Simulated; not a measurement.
Consider the redistribution: `C[SiH](F)C#N` + `F[B](Cl)[GeH3]` → `C[SiH](F)[GeH3]` + `N#CB(F)Cl`.

Computed with an electronic-structure code on PBE0-D4/def2-TZVP structures; ΔE is electronic, products minus reactants. CBS: MP2 limit from def2 TZ/QZ plus the TZ coupled-cluster correction, frozen cores. This one scheme is used for every species. Functionals use def2-TZVPP. For Ge outer-core shells are correlated without core-valence functions, which leaves a few kJ/mol of doubt a bond. Scalar relativity is left out up to krypton.

| level | ΔE (kJ/mol) |
| --- | --- |
| r2SCANh-D4 | -8.1 |
| CAM-B3LYP | -4.6 |
| MP2/def2-TZVPP | -2.1 |
| HF/def2-QZVPP | 1.5 |

What does CCSD(T)/CBS give? (Best estimate.)

Computed: -1.2 kJ/mol. The listed levels differ from it by -6.9, -3.4, -0.9, 2.7 kJ/mol.

Largest T1 diagnostic among the species: 0.014.

In def2-TZVPP, CCSD(T) changes the Hartree–Fock value by −4.3 kJ/mol (the triples alone add −0.6 kJ/mol) and MP2 changes it by −3.7 kJ/mol. Leaving LDA and LC-ωPBE aside and taking each functional with its dispersion term where it has one, the values, not all of them listed here, spread over 10.8 kJ/mol, from revPBE-D4 to ωB97M-V.

CCSD(T)/CBS has its own doubt, a few kJ/mol and more with outer-core shells, so smaller differences from it don't rank the levels.

Wall times of runs on species here (5 to 11 atoms): revPBE-D4/def2-TZVPP single point (4 runs), 1.6 to 3.2 s each; PBE0-D4/def2-TZVP vibrational analysis (4 runs), 48 s to 3.3 min each. They ran on 2 to 4 threads of AMD EPYC 7R13 or Intel Xeon Platinum 8259CL (where recorded). Some hosts were shared, and the program was a development build.
